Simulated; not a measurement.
Start from `F/C=C/[SiH3]` and change one atom or group to get `F/C=C/Br`.

PBE0-D4/def2-TZVP geometries, multiplicity 1.

Scalar relativity is left out up to krypton.

```tsv
property	`F/C=C/[SiH3]`
HOMO energy (PBE0/def2-TZVPP) / eV	-7.87
ideal-gas entropy at 298 K and 1 bar (rigid rotor, harmonic PBE0-D4/def2-TZVP) / J/(mol·K)	307
LUMO energy (ωB97M-V/def2-TZVPP) / eV	1.85
size of the dipole moment (PBE/def2-TZVPP) / D	0.48
LUMO energy (PBE/def2-TZVPP) / eV	-1.31
HOMO energy (PBE/def2-TZVPP) / eV	-6.65
```

Q: Give the same properties after the change, and the shifts. (An estimate is asked.)

A: the program gave:
```json
{"property": "HOMO energy (PBE0/def2-TZVPP) / eV", "`F/C=C/Br`": "-7.34", "shift": "0.53"}
{"property": "ideal-gas entropy at 298 K and 1 bar (rigid rotor, harmonic PBE0-D4/def2-TZVP) / J/(mol·K)", "`F/C=C/Br`": "296", "shift": "-11"}
{"property": "LUMO energy (ωB97M-V/def2-TZVPP) / eV", "`F/C=C/Br`": "1.91", "shift": "0.06"}
{"property": "size of the dipole moment (PBE/def2-TZVPP) / D", "`F/C=C/Br`": "0.16", "shift": "-0.32"}
{"property": "LUMO energy (PBE/def2-TZVPP) / eV", "`F/C=C/Br`": "-1.24", "shift": "0.07"}
{"property": "HOMO energy (PBE/def2-TZVPP) / eV", "`F/C=C/Br`": "-6.13", "shift": "0.52"}
```

With PBE0 the HOMO rises by 0.53 eV and the LUMO rises by 0.05 eV, so the gap narrows by about 0.48 eV. PBE moves the HOMO by 0.52 eV and ωB97M-V by 0.57 eV. The zero-point energy changes by -65.0 kJ/mol with -9 modes. Dipoles are sizes alone; their direction can turn.

Spin–orbit coupling is left out; it splits and shifts lone-pair levels of the heavy atoms by tenths of an eV.

Positive LUMOs are unbound, so they and the gaps depend on the basis.

Wall times of runs on species here (6 to 9 atoms): PBE0-D4/def2-TZVPP single point (2 runs), 3 to 3.6 s each; B97M-V/def2-TZVPP single point (2 runs), 9.5 to 11 s each; wB97M-V/def2-TZVPP single point (2 runs), 11 to 13 s each; PBE0-D4/def2-TZVP relaxation (2 runs), 22 to 26 s each; PBE0-D4/def2-TZVP vibrational analysis (2 runs), 92 s to 2.1 min each. They ran on 2 threads of Arm Neoverse V1. The hosts were shared, and the program was a development build.
